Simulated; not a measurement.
The numbers below are computed, except where a source is named.
Removal energies from the rutherfordium ion Rf15+, [Hg] 5f(5/2: 6, 7/2: 1) 6p(1/2: 2, 3/2: 0), by Delta-SCF beside the eigenvalue of the level emptied. Code: a radial shooting solver on a logarithmic mesh with Libxc functionals. Model: Dirac Kohn-Sham, relativistic LDA (MacDonald-Vosko exchange, VWN5 correlation), spin-unpolarised, spherical densities, finite nucleus; Fermi nuclear charge, rms radius of each element as measured or else 0.836 A^(1/3) + 0.57 fm. Sub-shells are occupied by j as written (lower j first in brackets).

[
 {"removed from": "5f7/2", "final configuration": "[Hg] 5f(5/2: 6, 7/2: 0) 6p(1/2: 2, 3/2: 0)", "Delta-SCF (eV)": "304.95", "-eigenvalue (eV)": "291.39"},
 {"removed from": "5f5/2", "final configuration": "[Hg] 5f(5/2: 5, 7/2: 1) 6p(1/2: 2, 3/2: 0)", "Delta-SCF (eV)": "309.32", "-eigenvalue (eV)": "295.61"},
 {"removed from": "6p1/2", "final configuration": "[Hg] 5f(5/2: 6, 7/2: 1) 6p(1/2: 1, 3/2: 0)", "Delta-SCF (eV)": "311.19", "-eigenvalue (eV)": "300.64"},
 {"removed from": "6s1/2", "final configuration": "[Xe] 4f14 5d10 5f(5/2: 6, 7/2: 1) 6s1 6p(1/2: 2, 3/2: 0)", "Delta-SCF (eV)": "344.87", "-eigenvalue (eV)": "333.85"}
]

Run times: 5 timed runs behind this took 0.39 s of wall time each, on one thread (processor not recorded).
